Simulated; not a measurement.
`C[SiH2][GaH][NH2]` + `C[N]([ZnH])C=O` → `[NH2][GaH][SiH2]C=O` + `C[N](C)[ZnH]`  (redistribution)

Computed with an electronic-structure code on PBE0-D4/def2-TZVP structures; ΔE is electronic, products minus reactants. CBS: MP2 limit from def2 TZ/QZ plus the TZ coupled-cluster correction, frozen cores. DFT in def2-TZVPP. B3LYP here is the variant with VWN-RPA as its local correlation; programs differ in this. For Ga outer-core shells are correlated without core-valence functions, which leaves a few kJ/mol of doubt a bond. Scalar relativity is left out up to krypton. One conformer a species, not always the lowest.

| level | ΔE (kJ/mol) | difference from CCSD(T)/CBS |
| --- | --- | --- |
| PBE-D4 | 159.5 | -1.9 |
| r2SCAN-D4 | 169.8 | 8.4 |
| PBE0-D4 | 166.5 | 5.1 |
| B3LYP-D4 | 160.0 | -1.4 |
| ωB97X-V | 164.0 | 2.6 |
| r2SCAN | 169.8 | 8.4 |
| PBE0 | 166.5 | 5.1 |
| B3LYP | 159.8 | -1.6 |
| HF/def2-TZVPP | 168.2 | 6.8 |
| MP2/def2-TZVPP | 169.1 | 7.7 |
| SCS-MP2/def2-TZVPP | 162.7 | 1.3 |
| CCSD/def2-TZVPP | 161.3 | -0.1 |
| CCSD(T)/def2-TZVPP | 161.6 | 0.2 |
| MP2/def2-QZVPP | 168.7 | 7.3 |
| MP2/CBS(def2) | 168.9 | 7.5 |
| CCSD/CBS(def2) | 161.0 | -0.4 |
| CCSD(T)/CBS | 161.4 | 0 |

Largest T1 diagnostic among the species: 0.017.

From PBE to PBE0 (25 % exact exchange), in def2-TZVPP and without D4, ΔE moves by +7.0 kJ/mol.

CCSD(T)/CBS has its own doubt, a few kJ/mol and more with outer-core shells, so smaller differences from it don't rank the levels.

Wall times of runs on species here (10 to 12 atoms): PBE-D4/def2-TZVPP single point (4 runs), 2.3 to 2.9 s each; B3LYP-D4/def2-TZVPP single point (4 runs), 4.1 to 6 s each; MP2/def2-QZVPP single point (2 runs), 30 to 34 s each; CCSD(T)/def2-TZVPP single point (2 runs), 3.8 to 5.2 min each. They ran on 4 threads of Arm Neoverse V1 or Arm Neoverse V2. The hosts were shared, so the times are rough. The program was a development build.
